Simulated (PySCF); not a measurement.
Substituent effects on chemical shifts

Parent skeleton `[CH2:1]1[CH2:2][NH:3][SiH2:4][NH:5]1`; one hydrogen on atom 3 is replaced by X. Hydrogens on one atom are averaged.

One computed conformer, in vacuum, rapidly exchanging positions averaged, no relativistic terms. GIAO PBE0/pcSseg-1 shieldings; geometry from PBE0-D3(BJ)/def2-SVP; PySCF 2.14.0 with density-fitted response routines.

Referencing at the same level of theory: $^{13}$C and $^{29}$Si and $^{1}$H vs TMS; $^{15}$N against NH3.

Parent (X = H): C1 46.9, C2 46.9, N3 18.7, Si4 -23.8, N5 18.7, H(C1) 3.13, H(C2) 3.13, H(Si4) 5.22 ppm. Effects are Δδ = δ(X) − δ(H), positive for deshielding.

**Question.** Order these by the shift of C2, most shielded first.
A. X = BMe2
B. X = CHO
C. X = iPr
D. X = nPr

**Answer.** B (-2.4 ppm), A (+2.4 ppm), C (+4.7 ppm), D (+7.1 ppm).

Experimental scales use liquid or dissolved standards, which lie at an offset from isolated NH3 (liquid NH3: subtract about 20 ppm).

Run times: 6 timed runs behind this (PBE0/pcSseg-1 NMR shielding; inputs of 13 to 22 atoms) needed 10 s to 2.7 min of wall time each (median 61 s), on one thread of various AMD EPYC, Arm Neoverse and Intel Xeon processors (where recorded). Some hosts were shared with other jobs, which can slow a run.
